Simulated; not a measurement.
Coulomb parameter of the 5f shell of the curium ion Cm+ in the model configuration [Rn] 5f6 7s2 7p1, as a second difference U = [E(n + 1) + E(n - 1) - 2 E(n)] / (1)^2 with all orbitals relaxed. "Bare": the charge of the atom changes with n. "Screened": the 7p shell takes up the change at fixed total charge, which measures U(5f,5f) + U(7p,7p) - 2 U(5f,7p). Method: scalar-relativistic Kohn-Sham, PBE, spin-unpolarised, spherical densities, point nucleus; computed with a radial shooting solver on a logarithmic mesh with Libxc functionals.

[
 {"case": "start", "configuration": "[Rn] 5f6 7s2 7p1", "E - E(n) (eV)": "0.000"},
 {"case": "bare +1", "configuration": "[Rn] 5f7 7s2 7p1", "E - E(n) (eV)": "-15.472"},
 {"case": "bare -1", "configuration": "[Rn] 5f5 7s2 7p1", "E - E(n) (eV)": "28.798"},
 {"case": "screened +1", "configuration": "[Rn] 5f7 7s2", "E - E(n) (eV)": "-11.622"},
 {"case": "screened -1", "configuration": "[Rn] 5f5 7s2 7p2", "E - E(n) (eV)": "17.668"}
]

U(bare) = 13.325 eV, U(screened by 7p) = 6.046 eV, against the Slater integral F0(5f,5f) = 21.294 eV with frozen orbitals.

Run times: 5 timed runs behind this took 0.21 to 0.23 s of wall time each (median 0.22 s), on one thread (processor not recorded).
